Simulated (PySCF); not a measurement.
What settings do to a single point of Au(CH3)(H2S)2

The sound run of Au(CH3)(H2S)2 (singlet) uses PySCF 2.14.0, RKS PBE0, Au def2-SVP with ECP60, C def2-SVP, H def2-SVP, S def2-SVP; non-relativistic Hamiltonian with scalar-relativistic core potentials where named; density fitting; no spin-orbit coupling, grid (50, 194), threshold 1e-8 Eh and 55 cycles, at the relaxed geometry:

```xyz
11

Au    0.5213   -0.2456   -0.0025
C     2.4255    0.4698    0.0324
H     2.5152    1.3779   -0.5848
H     2.7237    0.7181    1.0634
H     3.1225   -0.2878   -0.3606
S    -2.5047    2.6047   -0.3428
H    -1.6954    2.6801    0.7361
H    -1.4491    2.5143   -1.1806
S    -1.7753   -1.0922   -0.0963
H    -2.0607   -1.2230    1.2197
H    -2.3894    0.1284   -0.1906
```

There Au1 has a Mulliken charge of -0.15 e and the dipole about the centre of mass is 3.30 D. Each run below changes one thing and starts from free metal ions and neutral atoms unless it says otherwise; with 55 cycles, smearing, a level shift and second-order steps follow where DIIS fails, and their cycles count. Energy shifts count from the sound run.

```
                change    outcome  cycles  energy shift (eV)  largest force component (eV/Å)  charge on Au1 (e)  dipole about the centre of mass (D)
all coordinates × 0.94  converged      10               0.95                            3.65              -0.19                                 3.08
```

Q: One further run converged with energy shift (eV) 4.51, largest force component (eV/Å) 2.45, charge on Au1 (e) -0.12, dipole about the centre of mass (D) 3.16. Which change was it?
A. grid (10, 14)
B. threshold 0.0001
C. H5 put 0.5 Å from Au1, limit 92 cycles

A: A.

Q: And the other changes listed?

A: 
```csv
change,outcome,cycles,energy shift (eV),largest force component (eV/Å),charge on Au1 (e),dipole about the centre of mass (D)
threshold 0.0001,converged,7,0.0000,0.01,-0.15,3.30
"H5 put 0.5 Å from Au1, limit 92 cycles",converged,11,143.50,809.39,0.15,6.30
```

Unsound on purpose, so not properties of the compound: H5 put 0.5 Å from Au1, limit 92 cycles; grid (10, 14).

Forces carry noise of the integration grid, about 0.01 to 0.03 eV/Å.

Some metal–ligand contacts ended over 25 % longer than in the template from which the work began, so those ligands are loosely bound or lost. A frequency check found unstable modes (2, the lowest at -58 cm⁻¹), so the relaxed geometry is probably a saddle point.

Run times: 6 timed runs behind this (inputs of 11 atoms) needed 3.1 to 89 s of wall time each (median 5.3 s), on 2 threads of Arm Neoverse V1. The hosts were shared, so the times are rough.
